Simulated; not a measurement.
The gradient vanishes at this geometry of [SnH2(NH2)]+ (point group Cs).

```xyz
6

Sn     0.4107     0.7607     0.0000
H      2.1284     0.6704     0.0000
H     -0.4130     2.2541     0.0000
N     -0.8243    -0.8273     0.0000
H     -0.6509    -1.4289    -0.8182
H     -0.6509    -1.4289     0.8182
```
Charge +1, spin multiplicity 1.

A frequency calculation with PBE-D3(BJ)/def2-TZVP with def2 ECPs, restricted as run follows. What does it show?

First-order saddle, 605i cm⁻¹. Harmonic wavenumbers (cm⁻¹): 605i, 419, 494, 566, 631, 709, 846, 1502, 1852, 1941, 3340, 3420. The lowest imaginary mode moves mainly H6, H5, H2, H3. Stepping along it and relaxing lowers the energy by 75.5 kJ/mol: the bonds are kept, in a shape that is trigonal planar (that point against this one: N–Sn 1.95 against 2.01 Å; sorted bond angles differing by up to 12°; H–N–Sn–H torsions 0/180° against 58/122°), and the point group is then C2v (minimum). The finite-difference Hessian keeps the D3 coordination weights fixed.
